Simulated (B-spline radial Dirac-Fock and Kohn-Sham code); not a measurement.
Compton profile of Fm⁶⁺

System: fermium as Fm⁶⁺, configuration [Rn] 5f8.

Model: the impulse approximation on Dirac-Fock orbitals of the configuration average with a finite nucleus. Program: a B-spline atomic structure program. pz is in atomic units of momentum; subshell profiles are per electron, for a selection of subshells; open shells are spread over both j values by their weights.

```
 pz   J total  J 1s1/2   J 3p3/2   J 4f7/2   J 6p3/2
  0     8.599  0.00647    0.0341    0.0411     0.332
0.2     8.560  0.00647    0.0341    0.0411     0.332
0.3     8.508  0.00647    0.0341    0.0411     0.331
0.4     8.433  0.00647    0.0341    0.0411     0.328
0.5     8.332  0.00647    0.0341    0.0411     0.322
0.6     8.204  0.00647    0.0341    0.0411     0.313
0.8     7.873  0.00647    0.0341    0.0411     0.283
  1     7.465  0.00647    0.0341    0.0411     0.239
1.2     7.023  0.00647    0.0341    0.0411     0.187
1.4     6.592  0.00646    0.0341    0.0411     0.136
1.6     6.206  0.00646    0.0341    0.0411    0.0929
1.8     5.873  0.00646    0.0341    0.0411    0.0610
  2     5.590  0.00646    0.0341    0.0411    0.0403
2.5     4.999  0.00646    0.0340    0.0410    0.0221
  3     4.436  0.00646    0.0340    0.0410    0.0212
  4     3.345  0.00645    0.0336    0.0408    0.0140
  5     2.577  0.00643    0.0330    0.0401   0.00527
  7     1.847  0.00640    0.0305    0.0363   0.00227
 10     1.213  0.00633    0.0240    0.0255   0.00106
 15    0.6144  0.00617    0.0113   0.00960  0.000249
 20    0.3552  0.00594   0.00403   0.00300  0.000169
 30    0.1460  0.00538   0.00150  0.000289  2.16e-05
 40   0.07159  0.00471   0.00134  3.46e-05  1.71e-05
 60   0.02396  0.00337  0.000481  1.02e-06  7.20e-06
100  0.005967  0.00154  4.30e-05    < 1e-6    < 1e-6
```

J(0) = 8.599. The 6p3/2 subshell gives the largest part, 15 %.

Mean momentum ⟨p⟩ by subshell (a.u.): 1s1/2 132, 2s1/2 46.8, 2p1/2 60.3, 2p3/2 45.6, 3s1/2 22.8, 3p1/2 27.1, 3p3/2 22.7, 3d3/2 27.2, 3d5/2 26.0, 4s1/2 12.3, 4p1/2 13.8, 4p3/2 12.1, 4d3/2 13.6, 4d5/2 13.1, 4f5/2 14.5, 4f7/2 14.3, 5s1/2 6.37, 5p1/2 6.88, 5p3/2 6.04, 5d3/2 6.24, 5d5/2 6.00, 5f5/2 5.34, 5f7/2 5.23, 6s1/2 2.90, 6p1/2 3.02, 6p3/2 2.59.

Values without a named source are computed, but for edge energies of neutral atoms, which are taken from tables.
